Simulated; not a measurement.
Program: an electronic-structure code.

Input file:

```yaml
crystal:
  lattice:
    - [0.0, 5.43, 5.43]
    - [5.43, 0.0, 5.43]
    - [5.43, 5.43, 0.0]
  atoms:
    - { symbol: Si, position: [-0.00421269, 0.00344017, 0.00340116] }
    - { symbol: Si, position: [0.12526658, 0.12493533, 0.1249019] }
    - { symbol: Si, position: [-0.00421253, 0.00344056, 0.49737705] }
    - { symbol: Si, position: [0.12154654, 0.13198998, 0.62323609] }
    - { symbol: Si, position: [-0.00421159, 0.49741041, 0.00340394] }
    - { symbol: Si, position: [0.12154013, 0.62328953, 0.1319409] }
    - { symbol: Si, position: [-0.00147712, 0.50052335, 0.5004806] }
    - { symbol: Si, position: [0.12153918, 0.62328991, 0.62323854] }
    - { symbol: Si, position: [0.49885965, 0.00040136, 0.000372] }
    - { symbol: Si, position: [0.6233067, 0.1249845, 0.1249396] }
    - { symbol: Si, position: [0.50167767, 0.00347698, 0.49742585] }
    - { symbol: Si, position: [0.62330684, 0.12498598, 0.62677371] }
    - { symbol: Si, position: [0.50166944, 0.49747333, 0.0034281] }
    - { symbol: Si, position: [0.62330796, 0.62680046, 0.1249496] }
    - { symbol: Si, position: [0.50166805, 0.49747503, 0.49743719] }
    - { symbol: Si, position: [0.62997682, 0.62337992, 0.6233261] }
    - { symbol: Si, position: [0.24846966, 0.7505437, 0.75049736] }
basis:
  ecutwfc: 420.0
kpoints:
  mp_grid: { grid: [2, 2, 2] }
hamiltonian:
  xc: pbe
scf:
  occupations: { method: gaussian, width: 0.05 }
  lower_state_search: "off"
  max_iter: 83
neb:
  images: 3
  f_tol: 0.2
  max_iterations: 8
  order_check: false
  final_atoms:
    - { symbol: Si, position: [0.00104259, -0.00101791, -0.00018286] }
    - { symbol: Si, position: [0.12290436, 0.12822687, 0.12096785] }
    - { symbol: Si, position: [-0.00446393, 0.00191963, 0.50111129] }
    - { symbol: Si, position: [0.12286548, 0.12819194, 0.62760357] }
    - { symbol: Si, position: [0.00087244, 0.50053149, -0.00028999] }
    - { symbol: Si, position: [0.1250573, 0.6251031, 0.12484261] }
    - { symbol: Si, position: [0.00081169, 0.50047123, 0.49873474] }
    - { symbol: Si, position: [0.12263369, 0.62192319, 0.62759441] }
    - { symbol: Si, position: [0.5030948, 0.00260439, -0.0076326] }
    - { symbol: Si, position: [0.62878812, 0.12865313, 0.12107646] }
    - { symbol: Si, position: [0.50306161, 0.00261666, 0.50161607] }
    - { symbol: Si, position: [0.62687582, 0.12526648, 0.62376768] }
    - { symbol: Si, position: [0.49890729, 0.50086069, -6.438e-05] }
    - { symbol: Si, position: [0.62852815, 0.62232538, 0.12109804] }
    - { symbol: Si, position: [0.50275172, 0.49390175, 0.50150214] }
    - { symbol: Si, position: [0.62845628, 0.62233325, 0.62769647] }
    - { symbol: Si, position: [0.37701133, 0.87529681, 0.37365244] }
  optimiser: bfgs
```

Command:

```bash
$ dft run input.yaml --threads 1 --pin off --max-ram 3072MiB --backend cpu --events-out ev --progress --plain --runs-dir out
```

Problem. Does this input run?

Solution. The program refused the input.

```
Error: YAML parse error: error: line 57 column 14: unknown variant `bfgs`, expected one of quadratic_models, fire, lbfgs
  --> <input>:57:14
   |
55 |     - { symbol: Si, position: [0.62845628, 0.62233325, 0.62769647] }
56 |     - { symbol: Si, position: [0.37701133, 0.87529681, 0.37365244] }
57 |   optimiser: bfgs
   |              ^ unknown variant `bfgs`, expected one of quadratic_models, fire, lbfgs
58 | checkpoint: { write: ck, compress: false, write_wavefunctions: false, write_ev…
```

Time and hardware: the PBE path search behind this (17 atoms in its input) lasted 0.02 s of wall time on one thread of Arm Neoverse V2. The host was shared with other jobs. The program was a development build.
